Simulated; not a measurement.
Harmonic frequencies (cm⁻¹) at PBE0-D4/def2-TZVP from the program: 91, 156, 171, 224, 265, 305, 330, 373, 409, 447, 558, 674, 801, 815, 874, 940, 963, 1016, 1025, 1056, 1296, 1442, 1580, 1674, 3131, 3147, 3216, 3605, 3699, 3935.

Each molecule was computed in one conformer, which needn't be the lowest.

(1) Which molecule is it?
A. `CO[SiH](O)[SiH3]`
B. `C[SiH](F)N=C=O`
C. `C[SiH2]N`
D. `C=C[Si](N)(O)F`

Answers

(1) D.

Wall-clock times of runs on species here: PBE0-D4/def2-TZVP vibrational analysis (4 runs), 96 s to 4.1 min each. They ran on 2 to 4 threads of Arm Neoverse V2 (where recorded). Some shared hosts; development build.
